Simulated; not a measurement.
C2H4BrCl, singlet: at the start structure of a reaction step.

The input file, in.yaml:

```yaml
crystal:
  periodic: [false, false, false]
  atoms:
    - {symbol: Br, position_ang: [-1.395196, -1.640875, 0.576282]}
    - {symbol: C, position_ang: [-0.161975, -0.507328, -0.418503]}
    - {symbol: Cl, position_ang: [1.300306, -1.407100, -0.849201]}
    - {symbol: H, position_ang: [-0.677349, -0.289747, -1.349568]}
    - {symbol: C, position_ang: [0.171283, 0.729524, 0.367245]}
    - {symbol: H, position_ang: [-0.742398, 1.280821, 0.594987]}
    - {symbol: H, position_ang: [0.835399, 1.365585, -0.222219]}
    - {symbol: H, position_ang: [0.669929, 0.469120, 1.300876]}
basis:
  gaussian: {orbitals: def2-TZVPP}
hamiltonian: {xc: {name: wB97X-V}}
```

Command:

```bash
dft run in.yaml --threads 4 --pin off --events-out ev --progress --plain --max-ram 9574MiB
```

The run's output:

```
Functional definition: wB97X-V
  name "wB97X-V"
  cite "Mardirossian & Head-Gordon, Phys. Chem. Chem. Phys. 16, 9904 (2014) doi:10.1039/C3CP54374A"
  cite "Becke, J. Chem. Phys. 107, 8554 (1997) doi:10.1063/1.475007"
  cite "Vydrov & Van Voorhis, J. Chem. Phys. 133, 244103 (2010) doi:10.1063/1.3521275"
  parameter omega = 0.3/bohr
  parameter cx = 0.167
  parameter cx1 = 0.603
  parameter cx2 = 1.194
  parameter css0 = 0.556
  parameter css1 = -0.257
  parameter cos0 = 1.219
  parameter cos1 = -1.850
  parameter b = 6.0
  parameter c = 0.01
  exchange = spin_sum(e_x_unif_sr(omega)*poly(b97_u_x, 1 - cx, cx1, cx2)) + cx*exact_x_sr(omega) + exact_x_lr(omega)
  correlation = spin_sum(e_c_pw_same_spin*poly(b97_u_same, css0, css1))
      + integral(e_c_pw_opposite_spin*poly(b97_u_opposite, cos0, cos1)) + vv10(b, c)
1319 factors; their error is unknown
254 factors; integrals over basis functions are off by at most 2.1e-5 eV
mean field evaluation 1: about -84698.5992 eV, gradient 2.9e1 eV
mean field evaluation 2: about -84699.7191 eV, gradient 1.9e1 eV
mean field evaluation 4: about -84700.4918 eV, gradient 8.0e-1 eV
mean field evaluation 8: about -84700.7818 eV, gradient 5.4e-1 eV
mean field evaluation 16: about -84700.7822 eV, gradient 3.4e-5 eV
mean field -84700.78215728 eV, -3112.6963320277 hartree, gradient 3.4e-5 eV, S^2 0.000000; 0 other end points of the search recorded, 0 dependent functions left out
reference -84700.78215559 eV, -3112.6963319658 hartree; 34, 34 occupied and 174, 174 virtual orbitals, 1319 factors
Total energy: -84700.78215559 eV, -3112.6963319658 hartree
```

The run took about 6 s on 4 CPU threads of an Arm Neoverse V1 (shared host).
